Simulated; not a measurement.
Species: the gallium ion Ga12+. Configuration: [He] 2s2 2p5 3s2 3p6 3d2 (not the ground configuration).

Method: non-relativistic Kohn-Sham, PBE, spin-polarised, spherical densities, point nucleus; open shells are filled with parallel spins first; computed with a radial shooting solver on a logarithmic mesh with Libxc functionals.

Energy parts (hartree):
total: -1820.24390
kinetic: 1819.44335
electron-nucleus: -4088.56948
Hartree: 509.73160
exchange-correlation: -60.84937

Orbitals (lengths in bohr, moments of r in powers of bohr; <r^-3> diverges for s and p1/2; r(max) is where P^2 peaks):
1s up: occ. 1; eigenvalue (hartree) -387.7062; <r^2> 0.003272; r(max) 0.03261
1s down: occ. 1; eigenvalue (hartree) -387.5329; <r^2> 0.003269; r(max) 0.03261
2s up: occ. 1; eigenvalue (hartree) -60.77536; <r^2> 0.05611; r(max) 0.1844
2s down: occ. 1; eigenvalue (hartree) -60.37000; <r^2> 0.05616; r(max) 0.1844
2p up: occ. 3; eigenvalue (hartree) -55.94062; <r^2> 0.04350; <r^-3> 870.5; r(max) 0.1464
2p down: occ. 2; eigenvalue (hartree) -55.51165; <r^2> 0.04356; <r^-3> 870.2; r(max) 0.1465
3s up: occ. 1; eigenvalue (hartree) -17.30701; <r^2> 0.3900; r(max) 0.5342
3s down: occ. 1; eigenvalue (hartree) -17.12383; <r^2> 0.3936; r(max) 0.5360
3p up: occ. 3; eigenvalue (hartree) -15.63277; <r^2> 0.3844; <r^-3> 158.8; r(max) 0.5190
3p down: occ. 3; eigenvalue (hartree) -15.43915; <r^2> 0.3892; <r^-3> 156.2; r(max) 0.5215
3d up: occ. 2; eigenvalue (hartree) -12.84591; <r^2> 0.3371; <r^-3> 23.33; r(max) 0.4355
3d down: occ. 0; eigenvalue (hartree) -12.61643; <r^2> 0.3447; <r^-3> 22.75; r(max) 0.4403

The highest occupied level is 3d up at -349.56 eV. The density falls to 0.001 e/bohr^3 at r = 1.60 bohr. The electron density at the nucleus is 2.054e+04 e/bohr^3. The spin density at the nucleus is -1.755 e/bohr^3 (1s -5.716, 2s 1.393, 3s 2.568), a Fermi contact field of -92 T.

Timing: the calculation behind this needed 0.1 s on one thread (processor not recorded).
